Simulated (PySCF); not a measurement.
These 3 structures share the formula C2H10Si2. Level of theory: PBE0-D3(BJ)/def2-SVP geometry optimisation, gas phase (PySCF 2.14.0). Energies are electronic, without zero-point or thermal terms, for one conformer each. No frequencies were run at this level. Point groups hold within 0.08 Å.

Task: Rank from lowest to highest electronic energy at this level (kcal/mol).
A. `[CH3:1][CH2:2][SiH2:3][SiH3:4]` with C1–C2–Si3–Si4 -59°
B. `[SiH3:1][CH2:2][CH2:3][SiH3:4]` with Si1–C2–C3–Si4 180°
C. SiHMe2(SiH3) (`[H][Si](C)(C)[SiH3]`)

Result: C (0.0), A (10.3), B (15.1).

| SMILES | E (Eh) | E rel (kcal/mol) | dipole (D) | point group | A, B, C (MHz) |
| --- | --- | --- | --- | --- | --- |
| [H][Si](C)(C)[SiH3] | -660.64478 | 0.0 | 1.17 | near Cs | 5026, 2684, 1991 |
| CC[SiH2][SiH3] | -660.62839 | 10.3 | 1.03 | C1 | 6175, 2270, 1835 |
| [SiH3]CC[SiH3] | -660.62071 | 15.1 | 0.00 | C2h | 17793, 1397, 1358 |

Timing: 3 timed runs behind this (PBE0-D3(BJ)/def2-SVP geometry optimisation; inputs of 14 atoms) took 21 to 73 s of wall time each, on one thread of Arm Neoverse N1 or Arm Neoverse V2 (where recorded). Some hosts were shared with other jobs, which can slow a run.
